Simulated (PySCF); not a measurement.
1,4-Dioxane, C4H8O2, SMILES C1COCCO1, in its twist-boat conformer (D2), not the lower-energy chair that the real molecule adopts. The structure is a stationary point at PBE-D3(BJ)/def2-SVP. Other conformers were not sampled.

All values below come from PBE-D3(BJ)/def2-SVP in PySCF.

Harmonic wavenumbers (cm⁻¹): 93, 289, 292, 457, 493, 579, 830, 847, 871, 875, 1004, 1045, 1069, 1102, 1127, 1149, 1200, 1232, 1239, 1265, 1305, 1349, 1353, 1376, 1426, 1431, 1440, 1450, 2887, 2906, 2908, 2912, 3003, 3005, 3005, 3008. Rotational constants (GHz): 5.092, 4.519, 2.772; symmetry number 4.

### Question
Work out the zero-point energy and the ideal-gas rigid-rotor harmonic-oscillator thermochemistry at 298.15 K and 1 atm.

### Answer
ZPE = ½ Σ hcν = ½ × 51822 cm⁻¹ = 74.08 kcal/mol. H − E(el) = 78.22 kcal/mol. Entropy in cal/(mol K): translation 39.34, rotation 23.27, vibration 9.86, total 72.47. G − E(el) = 56.61 kcal/mol. Cp = 22.64 cal/(mol K). Modes under 150 cm⁻¹ make the vibrational entropy uncertain.
